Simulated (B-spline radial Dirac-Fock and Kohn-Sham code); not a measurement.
# Atomic SCF run for Pu²⁺

ΔSCF core binding energies without Breit or QED terms, calculated with a B-spline atomic structure program. Keys: rel is the Hamiltonian (dirac, or spin-free x2c and nr, where L3 and M5 stand for the whole 2p and 3d shells), method is hf or an exchange,correlation pair (spin-unpolarised, also for the hole states), nuc the nuclear model, radius_factor scales its radius, rmax is the box in bohr, h the logarithmic mesh step, order the B-spline order, points the quadrature points per cell, c_factor scales the speed of light, and damp, ndamp, maxit and tol steer the iteration. The run stops when the commutator error falls below 10·tol·max(1, Z/10), or the numerical noise floor, and the energy has settled to about 1e-8 Ha; the virial ratio is −V/T.

Input (task.json):

```json
{"items": [{"Z": 94, "q": 2, "cfg": [[1, 0, 2], [2, 0, 2], [2, 1, 6], [3, 0, 2], [3, 1, 6], [3, 2, 10], [4, 0, 2], [4, 1, 6], [4, 2, 10], [4, 3, 14], [5, 0, 2], [5, 1, 6], [5, 2, 10], [5, 3, 6], [6, 0, 2], [6, 1, 6]], "A": 244, "rrms": 5.8948, "do": "settings", "holes": ["K", "L3", "M5"],
  "settings": [{"rel": "dirac", "method": "hf", "nuc": "fermi", "radius_factor": 1.0, "rmax": 45.0, "h": 0.3, "order": 8, "points": 10, "c_factor": 1.0, "maxit": 3, "damp": 0.5, "ndamp": 3, "tol": 1e-08}]}]}
```

Command: `python xray2_run.py task.json out`

Ground-state iterations:

```
iter   energy (Ha)        error
   1   -29640.92447945  3.99e+00
   2   -29650.35926566  5.44e-01
   3   -29654.82665878  1.71e-01
```

The ground state had not converged after 3 iterations, with total energy -29654.82666 Ha, virial ratio 1.80931 and highest orbital energy -9.78 eV. ΔSCF binding energies: K (1s) 122593.7 eV, L3 (2p3/2) 18137.0 eV, M5 (3d5/2) 3803.5 eV (not all states converged, so these are not final).

Question: One setting is unsound. Which, and why?

Answer: maxit ends the run before self-consistency. With the default settings (Dirac Hartree-Fock): The ground state converged in 11 iterations, with total energy -29655.28435 Ha, virial ratio 1.80880 and highest orbital energy -20.18 eV. ΔSCF binding energies: K (1s) 122592.5 eV, L3 (2p3/2) 18135.8 eV, M5 (3d5/2) 3802.2 eV.
